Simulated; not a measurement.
All-electron atom: Cu+ in [Ar] 3d10 (the NIST ground configuration).

Method: Dirac Kohn-Sham, LDA (Slater exchange, Perdew-Wang correlation), spin-unpolarised, spherical densities, finite nucleus; Fermi nuclear charge, rms radius 3.8823 fm; computed with a radial shooting solver on a logarithmic mesh with Libxc functionals.

Energy parts (hartree):
part                       energy
total                 -1651.99884
kinetic                1679.91773
electron-nucleus      -3976.03837
Hartree                 708.90941
exchange-correlation    -64.78762

Orbitals (lengths in bohr, moments of r in powers of bohr):
orbital  occ.  eigenvalue (hartree)      <r>  <1/r>       <r^4>
1s1/2       2             -324.8538  0.05221  29.11  0.00003456
2s1/2       2             -39.26497   0.2354  6.346    0.007459
2p1/2       2             -34.48073   0.2043  6.309    0.005352
2p3/2       4             -33.72912   0.2077  6.169    0.005648
3s1/2       2              -4.51295   0.7139  2.000      0.5730
3p1/2       2              -3.03061   0.7439  1.866      0.7731
3p3/2       4              -2.93558   0.7549  1.832      0.8213
3d3/2       4              -0.52081    1.008  1.391       6.102
3d5/2       6              -0.51072    1.018  1.379       6.385

The highest occupied level is 3d5/2 at -13.898 eV. The density falls to 0.001 e/bohr^3 at r = 3.31 bohr.

Run on one thread of a shared host, so times are rough (Arm Neoverse V2): 0.08 s of CPU time, 0.08 s wall, 17 iterations on 2189 mesh points.
